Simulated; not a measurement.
The structure below was handed to an optimiser as a first guess. C2H9FSi2 (intended: SMILES C[C@H](F)[SiH2][SiH3]), positions of C2 and Si4 exchanged.

```xyz
14

C      1.4524     1.0760    -0.2902
C     -0.1845    -1.1744     0.1039
F      2.1862    -0.6266     1.1945
Si     1.0607     0.0571     0.7732
Si    -2.1115    -0.1456    -0.3671
H      0.5652     1.6610    -0.6126
H      2.2024     1.7798     0.1283
H      1.8970     0.5662    -1.1715
H      0.6120     0.5817     1.6429
H      0.3491    -1.8058    -1.1120
H     -0.4331    -2.2081     1.1194
H     -2.6234     0.5062     0.8473
H     -3.0887    -1.1339    -0.8469
H     -1.8838     0.8663    -1.4091
```
Charge 0, spin multiplicity 1.

Level of theory: PBE-D3(BJ)/def2-TZVP, restricted as run.

After 17 energy evaluations the energy has fallen by 202.2 kcal/mol and it rearranges, SMILES C[Si@H](F)C[SiH3]. Against the start: Newly counted as bonds: C2–H10 (1.47 → 1.10 Å), C2–H11 (1.47 → 1.10 Å). The end point (C1): minimum.

Final geometry:
Distances (Å): C1–Si4 1.866, C1–H6 1.101, C1–H7 1.099, C1–H8 1.100, C2–Si4 1.869, C2–Si5 1.884, C2–H10 1.103, C2–H11 1.102, F3–Si4 1.628, Si4–H9 1.496, Si5–H12 1.497, Si5–H13 1.496, Si5–H14 1.497; angles (°): Si4–C1–H6 110.5, Si4–C1–H7 110.8, Si4–C1–H8 111.2, H6–C1–H7 108.0, H6–C1–H8 107.9, H7–C1–H8 108.3, Si4–C2–Si5 114.5, Si4–C2–H10 109.2, Si4–C2–H11 108.6, Si5–C2–H10 108.6, Si5–C2–H11 108.5, H10–C2–H11 107.2, C1–Si4–C2 112.6, C1–Si4–F3 108.3, C1–Si4–H9 111.1, C2–Si4–F3 108.5, C2–Si4–H9 109.7, F3–Si4–H9 106.5, C2–Si5–H12 110.5, C2–Si5–H13 111.1, C2–Si5–H14 110.2, H12–Si5–H13 108.4, H12–Si5–H14 108.1, H13–Si5–H14 108.4.

The intended structure (SMILES C[C@H](F)[SiH2][SiH3]) lies 62.6 kcal/mol higher at this level. Bonds are judged by distance (1.2 times the sum of covalent radii, 1.32 for bridging hydrogen, 1.5 where pieces are held stiffly; atoms across a flat four-ring of two O, N, S or halogen bridges, and doubly bridged s-block atoms, are not joined).
